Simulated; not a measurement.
Values are calculated unless marked as measured or tabulated.
Problem. The mean radii <r> (bohr) of the occupied orbitals of an atom or ion are listed with their occupations. Code: a radial shooting solver on a logarithmic mesh with Libxc functionals. Model: scalar-relativistic Kohn-Sham, r2SCAN, spin-polarised, spherical densities, finite nucleus; meta-GGA in the generalised Kohn-Sham scheme; Fermi nuclear charge, rms radius of each element as measured or else 0.836 A^(1/3) + 0.57 fm.

orbital  occ.      <r>
1s down     1  0.01142
1s up       1  0.01142
2s up       1  0.04789
2s down     1  0.04789
2p up       3  0.04633
2p down     3  0.04633
3s up       1   0.1240
3s down     1   0.1240
3p up       3   0.1311
3p down     3   0.1311
3d up       5   0.1202
3d down     5   0.1202
4s up       1   0.2657
4s down     1   0.2657
4p up       3   0.2913
4p down     3   0.2913
4d up       5   0.3010
4d down     5   0.3010
4f up       7   0.2897
4f down     7   0.2897
5s up       1   0.5372
5s down     1   0.5369
5p up       3   0.6111
5p down     3   0.6108
5d up       5   0.7009
5d down     5   0.7007
6s up       1    1.160
6s down     1    1.162
6p up       3    1.436
6p down     3    1.440
5f up       7   0.9473
5f down     6   0.9506

Name the element and its charge. Open shells, if any, are filled with parallel spins first.

Solution. Z = 103, lawrencium, charge +4: Lr4+ in [Rn] 5f13. The 1s radius gives Z: for a bare nucleus <r> = (2 gamma + 1)/(2Z) with gamma = sqrt(1 - (Z/c)^2), 0.01126 bohr for Z = 103, and screening makes it slightly larger (0.01142 here). The occupations add up to 99, and the charge is Z minus that.

The calculation behind this took 0.44 s on one thread (processor not recorded).
